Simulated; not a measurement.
The structure below was handed to an optimiser as a first guess. Cl2H2O2Si2 (intended: SMILES Cl[Si@H]1O[Si@H](Cl)O1), flat 2D drawing taken as the geometry.

```xyz
8

Cl     2.6056    -1.3028     0.0000
Si     1.3028     0.0000     0.0000
O      0.0000    -1.3028     0.0000
Si    -1.3028     0.0000     0.0000
Cl    -2.6056     1.3028     0.0000
O      0.0000     1.3028     0.0000
H      2.3427     1.0399     0.0000
H     -2.3427    -1.0399     0.0000
```
Charge 0, spin multiplicity 1.

Q: What does the optimisation end at, by PBE0/def2-TZVP, restricted as run?

A: After 8 energy evaluations the energy has fallen by 60.8 kcal/mol and the intended bonds are there. The end point (C2h): saddle of order 2, 410i, 298i cm⁻¹. The lowest imaginary mode moves mainly H7, H8. The symmetry of the start probably held the run here.
Followed downhill from there, the structure relaxes by a further 87.6 kcal/mol and now the bonds are those of the previous point (now against before: Cl–Si 2.02 against 2.09 Å; sorted bond angles differing by up to 64°). The end point (C2h): minimum.

Final geometry:
Bonds (Å): Cl1–Si2 2.024, Si2–O3 1.667, Si2–O6 1.667, Si2–H7 1.468, O3–Si4 1.667, Si4–Cl5 2.024, Si4–O6 1.667, Si4–H8 1.468; angles (°): Cl1–Si2–O3 113.6, Cl1–Si2–O6 113.6, Cl1–Si2–H7 108.3, O3–Si2–O6 90.1, O3–Si2–H7 115.3, O6–Si2–H7 115.3, Si2–O3–Si4 89.9, O3–Si4–Cl5 113.6, O3–Si4–O6 90.1, O3–Si4–H8 115.3, Cl5–Si4–O6 113.6, Cl5–Si4–H8 108.3, O6–Si4–H8 115.3, Si2–O6–Si4 89.9.

Bonds are judged by distance (1.2 times the sum of covalent radii, 1.32 for bridging hydrogen, 1.5 where pieces are held stiffly; atoms across a flat four-ring of two O, N, S or halogen bridges, and doubly bridged s-block atoms, are not joined).
